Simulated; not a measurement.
Reactions of `F[Si]1(Cl)CCO1`.

Isolated molecules relaxed with PBE0-D4/def2-TZVP; ΔE leaves out vibrations. CBS: MP2 limit from def2 TZ/QZ plus the TZ coupled-cluster correction, frozen cores. This one scheme is used for every species, atoms too. Functionals use def2-TZVPP. B3LYP here is the variant with VWN-RPA as its local correlation; programs differ in this. Open shells (•) are unrestricted, without spin–orbit coupling. Spin–orbit coupling would lower the free atoms: a little for C, Cl, F, O, Si. Each species was taken in one conformer, which may not be the lowest.

```
                                                              reaction  CCSD(T)/CBS(def2) (kcal/mol)
                        `F[Si]1(Cl)CCO1` + NH₃ → `N[Si]1(F)CCO1` + HCl                           6.9
                            `F[Si]1(Cl)CCO1` → `F[C@H](Cl)[Si@@H]1CO1`                         119.3
`F[Si]1(Cl)CCO1` + `[SiH3][SiH2]S` → `Cl[SiH]1CCO1` + `F[SiH2][SiH2]S`                           8.7
   `F[Si]1(Cl)CCO1` + `N[SiH](S)Cl` → `N[Si]1(F)CCO1` + `S[SiH](Cl)Cl`                          -0.2
                                 `F[Si]1(Cl)CCO1` → `FC1(CCl)O[SiH2]1`                             ?
                        `F[Si]1(Cl)CCO1` + CH₄ → `C[Si]1(F)CCO1` + HCl                          24.5
                          `F[Si]1(Cl)CCO1` + H₂ → `Cl[SiH]1CCO1` + H–F                             ?
                                  `F[Si]1(Cl)CCO1` → `O=CC(F)[SiH2]Cl`                             ?
                  `F[Si]1(Cl)CCO1` → 2 C• + Cl• + F• + 4 H• + O• + Si•                         988.2
   `F[Si]1(Cl)CCO1` + `C[SiH](N)Cl` → `C[Si]1(F)CCO1` + `N[SiH](Cl)Cl`                           1.1
```

Q: Fill in the missing values. (Estimate.)

A: the program gave: `F[Si]1(Cl)CCO1` → `FC1(CCl)O[SiH2]1`: +113.7 kcal/mol; `F[Si]1(Cl)CCO1` + H₂ → `Cl[SiH]1CCO1` + H–F: +32.0 kcal/mol; `F[Si]1(Cl)CCO1` → `O=CC(F)[SiH2]Cl`: +85.9 kcal/mol.

Largest T1 diagnostic: 0.013, for `FC1(CCl)O[SiH2]1`.

Wall times of runs on species here (2 to 13 atoms): PBE0-D4/def2-TZVPP single point (18 runs), 0.05 to 5 s each on 2 to 4 threads, plus one NVIDIA H100 GPU for one of the runs; PBE0-D4/def2-TZVP vibrational analysis (13 runs), 0.15 s to 4.3 min each on 2 to 4 threads, plus one NVIDIA H100 GPU for one of the runs. They ran on various AMD EPYC, Arm Neoverse and Intel Xeon processors (where recorded). Some hosts and some GPUs were shared, so the times are rough. The program was a development build.
